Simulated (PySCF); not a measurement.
Isomers C$_{3}$H$_{10}$O$_{2}$Si$_{3}$:

A. `C#CC[SiH2]O[SiH2]O[SiH3]`
B. `C=C1C[SiH2]O[SiH2][Si@H]1O`
C. `O=C[SiH2]C([SiH3])([SiH3])C=O`
D. `COC1=CO[SiH2][SiH2][SiH2]1`
E. `[SiH3]O[C@@]1([SiH3])C=CO[SiH2]1`
F. SMILES O=C[SiH2]O/C([SiH3])=C\[SiH3]

Spectrum 1. 1H NMR (400 MHz, computed): δ 6.04 (br s, 1H), 5.78 (br s, 1H), 5.71 (m, 1H), 5.51 (m, 1H), 5.45 (m, 1H), 5.25 (m, 1H), 4.91 (m, 1H), 2.57 (m, 1H), 1.70 (m, 1H), 1.08 (br s, 1H). 13C{1H} NMR (computed): δ 156.2 (C), 133.0 (CH2), 30.4 (CH2).

Spectrum 2. 1H NMR (400 MHz, computed): δ 6.70 (s, 1H), 5.43 (m, 2H), 4.35 (m, 2H), 3.60 (s, 3H), 3.48 (m, 2H). 13C{1H} NMR (computed): δ 148.4 (C), 141.1 (CH), 56.3 (CH3).

Spectrum 3. 1H NMR (400 MHz, computed): δ 12.43 (t, 1H), 5.95 (q, 1H), 4.91 (d, 2H), 4.35 (s, 3H), 4.32 (d, 3H). 13C{1H} NMR (computed): δ 249.0 (CH), 172.2 (C), 127.7 (CH).

Spectrum 4. 1H NMR (400 MHz, computed): δ 5.26 (s, 3H), 5.21 (t, 2H), 4.86 (s, 2H), 2.28 (m, 2H), 1.24 (t, 1H). 13C{1H} NMR (computed): δ 81.4 (C), 74.0 (CH), 7.7 (CH2).

Spectrum 5. 1H NMR (400 MHz, computed): δ 6.57 (d, 1H), 5.83 (d, 1H), 5.53 (m, 1H), 4.95 (m, 1H), 4.89 (s, 3H), 4.04 (s, 3H). 13C{1H} NMR (computed): δ 156.3 (CH), 114.5 (CH), 69.6 (C).

Spectrum 6. 1H NMR (400 MHz, computed): δ 12.27 (t, 1H), 9.62 (s, 1H), 4.34 (d, 2H), 4.15 (s, 6H). 13C{1H} NMR (computed): δ 242.7 (CH), 206.8 (CH), 28.2 (C).

[PySCF: PBE0/pcSseg-1 with gauge-including orbitals; GFN2-xTB structure; no solvent; a single conformation; fast rotation and ring inversion assumed for equivalent nuclei; non-relativistic]

References, each an isolated molecule treated in the same way: 1H (σ = 31.72 ppm), 13C (σ = 186.93 ppm) vs TMS. Where no couplings were computed, multiplicities follow the n + 1 count of equivalent neighbours, and m marks all less simple cases (inequivalent or close neighbours, rings, F or P nearby). Shifts are as computed. Against solution values, carbons near 30 ppm lie about +3 ppm off and those near 130 ppm about +5 ppm. Of 1309 compounds with measured shifts, 239 miss one by over three times the rms of a fit or turn the order of signals round; such compounds aren't used in these exercises. OH and NH positions are gas-phase values without hydrogen bonding to other molecules.

Which spectrum belongs to which compound?

Answers

1–B, 2–D, 3–F, 4–A, 5–E, 6–C.

- Spectrum 1 (B): 3 13C signals; δC 156.2 is a fully substituted alkene carbon; δC 133.0 is a terminal =CH2 carbon.
- Spectrum 2 (D): 3 13C signals; δC 148.4 is an alkene carbon bearing oxygen; δC 141.1 is an alkene carbon bearing oxygen.
- Spectrum 3 (F): 3 13C signals; δC 172.2 is an alkene carbon bearing oxygen; δH 5.95 is the hydrogen on a β carbon of an enol-ether or enamine type C=C.
- Spectrum 4 (A): 3 13C signals; δC 81.4 is an alkyne carbon; δC 74.0 is a terminal alkyne carbon.
- Spectrum 5 (E): 3 13C signals; δC 156.3 is an alkene carbon bearing oxygen; δC 114.5 is a β carbon of an enol-ether or enamine type C=C.
- Spectrum 6 (C): 3 13C signals; δC 206.8 is an aldehyde carbonyl carbon; δC 28.2 is a fully substituted sp3 carbon bonded to 3 Si, α to a carbonyl.

Run times: 6 timed runs behind this (PBE0/pcSseg-1 NMR shielding; inputs of 18 atoms) needed 73 to 87 s of wall time each (median 74 s), on one thread of Arm Neoverse N1. The hosts were shared with other jobs, which can slow a run.
